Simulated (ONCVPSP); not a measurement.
**Before and after: ONCV potential for polonium (Po)**

- Element: Po (Z = 84)
- Generator: ONCVPSP 4.0.1
- Type: optimised norm-conserving Vanderbilt (ONCV)
- Functional: PBE
- Relativity: scalar-relativistic
- Frozen core: [Xe] 4f14
- Valence charge: 16
- Reference configuration: 5d10 6s2 6p4
- Partial waves: 6s: rc 1.95 bohr, ncon 4, nbas 8, qcut 3.4 1/bohr, 2 projectors, debl 2 Ha; 6p: rc 2.00 bohr, ncon 4, nbas 7, qcut 4.7 1/bohr, 2 projectors, debl 0.5 Ha; 5d: rc 1.50 bohr, ncon 5, nbas 9, qcut 11.9 1/bohr, 2 projectors, debl 3.3 Ha; f scattering state at 0.42 Ha: rc 1.85 bohr, ncon 4, nbas 8, qcut 6 1/bohr, 2 projectors, debl 0.4 Ha
- Local potential: polynomial inside 1.15 bohr (lpopt 1, dvloc0 3 Ha)
- Core correction: none

Change: d: rc 1.04; local potential polynomial inside 1.04 bohr (lpopt 1, dvloc0 3 Ha).

Cutoffs: the cutoffs (Ha) at which the residual kinetic energy of the hardest occupied pseudo-wave falls to 1 and 0.1 mHa per electron; they do not see the model core or the augmentation charge, which bear on the density cutoff. Errors are all-electron minus pseudo energies relative to the spin-unpolarised reference configuration.

**Question.** How do hardness, ghosts and transferability respond?

**Answer.** The potential gets harder (31 Ha and 51 Ha → 38 Ha and 55 Ha); both files keep a bound ghost (p, s); the errors of the 4 common tests hardly move. A smaller radius makes the pseudo-wave follow the all-electron one further in, where it bends more sharply, so more plane waves are needed.

```tsv
quantity	base	changed
cutoff, loose	31 Ha	38 Ha
cutoff, tight	51 Ha	55 Ha
loose cutoff by channel	s 21 Ha, p 6.5 Ha, d 31 Ha	s 21 Ha, p 6.5 Ha, d 38 Ha
bound ghosts	s, p	s, p
GHOST(+) flags under 300 eV	none	none
error for 5d10 6s2 6p3, meV [ΔE 9.21 eV]	-4.7	-4.7
error for 5d10 6s2 6p2, meV [ΔE 26.21 eV]	-14	-14
error for 5d10 6s2 6p1, meV [ΔE 51.71 eV]	-23	-24
error for 5d10 6s2 6p0, meV [ΔE 86.31 eV]	-21	-23
s: phases at 1.97 bohr within 0.05 rad from the reference energy up to (Ha; the scan ends near 5)	n/a	3.8
p: phases at 2.03 bohr within 0.05 rad from the reference energy up to (Ha; the scan ends near 5)	4.1	4.5
f: phases at 1.88 bohr within 0.05 rad from the reference energy up to (Ha; the scan ends near 5)	3.8	4.0
```

 A true bound ghost makes a file unfit for plane-wave use even where its test errors are small: the radial tests pick states by their node count and pass the ghost by.

The phases are scanned on a grid, which can step over a narrow ghost, so a range of agreement may be shorter than given.

Of two timed runs behind this, the shorter took 6.2 s of wall time and the longer 8.2 s, on one thread (processor not recorded).
